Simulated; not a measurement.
A set of 12 reactions (group exchange), with CCSD(T)/CBS values in kJ/mol:

```
                                                                                        reaction      ΔE
                                                                   `BCCCl` + CH₄ → `CCCl` + `BC`     2.1
`[SiH3][Sn]([Cl])([Cl])[Cl]` + `CB[SiH2][AlH2]` → `[AlH2][SiH2]BC[SiH3]` + `[Cl][SnH]([Cl])[Cl]`    30.6
                                                         `CB(S)CF` + `OCCO` → `CBS` + `OCC(O)CF`    14.1
                                       `FC#C[TeH]` + `OC[SiH2]CCl` → `ClC[SiH2][TeH]` + `OCC#CF`   -82.6
                                                 `NB[SeH]` + `CC(F)OCO` → `OCOB[SeH]` + `CC(N)F`     2.0
                          `C=C([SiH3])[SeH]` + `CO[SiH](C)F` → `CO[Si](C)(F)[SeH]` + `C=C[SiH3]`   -96.2
                            `C=CSC[SiH3]` + `[CH3][SbH][SH]` → `[CH3][Sb]([SiH3])[SH]` + `C=CSC`   -43.5
 `[SiH3]O[SiH](Br)O[SiH3]` + `C=[N][GaH][CH3]` → `[CH3][GaH]/[N]=C\[SiH3]` + `O[SiH](Br)O[SiH3]`   114.5
                                     `B[SiH](F)CC` + `C[S][InH2]` → `B[SiH](F)[S][InH2]` + `CCC`  -141.5
                                           `O=C(O)C(F)(F)F` + `O=CO` → `O=C(O)C(=O)O` + `FC(F)F`   -10.5
                           `CCC(CC)C(C)C` + `C[CH](C)[GaH2]` → `C[CH](C)[GaH][CH](C)C` + `CCCCC`   -17.0
                                                         `BBBr` + `C[SiH3]` → `C[SiH2]BBr` + BH₃    14.1
```

Isolated molecules relaxed with PBE0-D4/def2-TZVP; ΔE leaves out vibrations. CCSD(T)/CBS adds triple-zeta CCSD(T) − MP2 to the extrapolated MP2 energy (def2 sets, frozen cores). This one scheme is used for every species. Functionals use def2-TZVPP. B3LYP here is the variant with VWN-RPA as its local correlation; programs differ in this. def2 core potentials past Kr. For Br, Ga, In, Sb, Se, Sn, Te outer-core shells are correlated without core-valence functions, which leaves a few kJ/mol of doubt a bond. Scalar relativity is left out up to krypton. Each species was taken in one conformer, which may not be the lowest. Close contacts that the SMILES don't draw, and that count in the energies: S···B 2.09 Å in `B[SiH](F)[S][InH2]`.

(1) Give the mean, mean absolute and largest difference (level minus CCSD(T)/CBS, kJ/mol) for: PBE-D4, PBE0-D4, B3LYP-D4, ωB97X-V, ωB97M-V, B2PLYP, PBE, r2SCAN, HF/def2-TZVPP, SCS-MP2/def2-TZVPP, SCS-MP2/def2-QZVPP, HF/CBS(def2), MP2/CBS(def2), CCSD/CBS(def2). (Best estimate.)

The largest T1 diagnostic in the set is 0.016, for `O=C(O)C(=O)O` (customary mark 0.02).

CCSD(T)/CBS is a level of theory with its own doubt, and the functionals carry their triple-zeta basis error, so these figures describe this set and don't rank the functionals.

## Answers

(1) The calculation gave: 
```tsv
level	mean	mean absolute	largest
PBE-D4	-1.4	5.8	-19.5
PBE0-D4	-1.2	3.7	-9.9
B3LYP-D4	3.4	4.2	23.0
ωB97X-V	2.9	3.3	14.7
ωB97M-V	2.2	3.3	6.8
B2PLYP	2.3	4.0	17.1
PBE	-1.5	6.9	-20.7
r2SCAN	0.1	3.2	9.7
HF/def2-TZVPP	7.4	12.8	78.0
SCS-MP2/def2-TZVPP	2.1	3.7	8.8
SCS-MP2/def2-QZVPP	1.5	2.6	7.7
HF/CBS(def2)	7.8	12.9	78.5
MP2/CBS(def2)	-1.8	2.9	-15.9
CCSD/CBS(def2)	1.2	2.4	12.0
```

Wall-clock times of runs on species here (4 to 26 atoms): PBE-D4/def2-TZVPP single point (48 runs), 0.3 to 8.6 s each on 2 to 6 threads, plus one NVIDIA H100 GPU for 8 of the runs; B3LYP-D4/def2-TZVPP single point (48 runs), 0.4 to 11 s each on 2 to 6 threads, plus one NVIDIA H100 GPU for 8 of the runs; wB97X-V/def2-TZVPP single point (48 runs), 0.75 to 17 s each on 2 to 6 threads, plus one NVIDIA H100 GPU for 8 of the runs; CCSD(T)/def2-QZVPP single point (6 runs), 4.6 s to 8 min each on 2 to 4 threads, plus one NVIDIA H100 GPU for 2 of the runs; PBE0-D4/def2-TZVP relaxation (48 runs), 0.85 s to 4.5 min each on 2 to 6 threads, plus one NVIDIA H100 GPU for 8 of the runs; PBE0-D4/def2-TZVP vibrational analysis (29 runs), 1.7 s to 4.4 min each on 2 to 4 threads. They ran on various AMD EPYC, Arm Neoverse and Intel Xeon processors (where recorded). Some hosts and some GPUs were shared, so the times are rough. The program was a development build.
